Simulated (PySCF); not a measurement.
Compound: SnEt(OEt)3, C8H20O3Sn.
SMILES: `CC[O][Sn]([CH2]C)([O]CC)[O]CC`

The closed-shell ground state was solved at several levels (PySCF, density fitting, gas phase). One conformer (not necessarily the lowest) at the PBE0-D3(BJ)/def2-SVP geometry, without solvent, vibrations or thermal averaging. Atoms past krypton carry effective core potentials; spin–orbit coupling is left out.

| level | basis functions | HOMO (eV) | LUMO (eV) | gap (eV) | dipole (D) |
| --- | --- | --- | --- | --- | --- |
| PBE0/pcSseg-1 (def2-TZVP on Sn) | 337 | -7.40 | -0.65 | 6.75 | 1.72 |
| B3LYP/pcSseg-1 (def2-TZVP on Sn) | 337 | -7.16 | -0.94 | 6.22 | 1.71 |

Question: What might CAM-B3LYP/def2-SVPD (421 basis functions) give for the same quantities?

Answer: HOMO -8.85 eV, LUMO 0.25 eV, gap 9.10 eV, dipole 1.82 D.

Question: Over all these levels, which gives the widest orbital gap and which the narrowest?

Answer: CAM-B3LYP/def2-SVPD (range-separated hybrid) has the widest, 9.10 eV, and B3LYP/pcSseg-1 (def2-TZVP on Sn) (global hybrid, 20 % exact exchange) the narrowest, 6.22 eV. Functional and basis both differ between the two, so the spread mixes both effects.

Question: How far do the dipole and the HOMO energy spread over the levels?

Answer: The dipole runs from 1.71 to 1.82 D (mean 1.75 D) and the HOMO from -8.85 to -7.16 eV.

Wall times with 32 atoms in the input: B3LYP/pcSseg-1 Sn:def2-TZVP NMR shielding, 77 s; PBE0/pcSseg-1 Sn:def2-TZVP NMR shielding, 94 s; TDDFT CAM-B3LYP/def2-SVPD, 4 min. They ran on 2 threads of Intel Xeon Platinum 8488C. The times give a sense of scale, and aren't a controlled comparison. The hosts were shared, so the times are rough.
